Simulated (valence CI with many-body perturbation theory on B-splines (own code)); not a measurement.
## Which ion has this spectrum?

A relativistic CI+MBPT calculation for an atom or ion with 34 electrons gives these levels (eV):

```tsv
J	Parity	E	g
2	even	0.00	1.32
0	even	14.85	
2	odd	274.36	1.05
0	odd	279.50	
1	odd	281.09	1.08
3	odd	281.39	1.07
4	odd	404.87	1.24
2	odd	413.09	1.22
3	odd	429.28	1.22
1	odd	436.09	1.07
2	even	554.23	0.77
0	even	570.15	
1	even	676.69	1.49
2	even	682.36	1.14
```

The energies are calculated, and their last digits are not significant.

Question: Which is it?
A. Hs74+
B. Lr69+
C. Mt75+
D. Sg72+

Answer: D. Sg72+, ground level (4s^2 4p1/2^2 4p3/2^2) J=2.

The run behind this took 17 min of wall time on one thread of Intel Xeon at 2.3 GHz. The host was shared, so the time is rough.
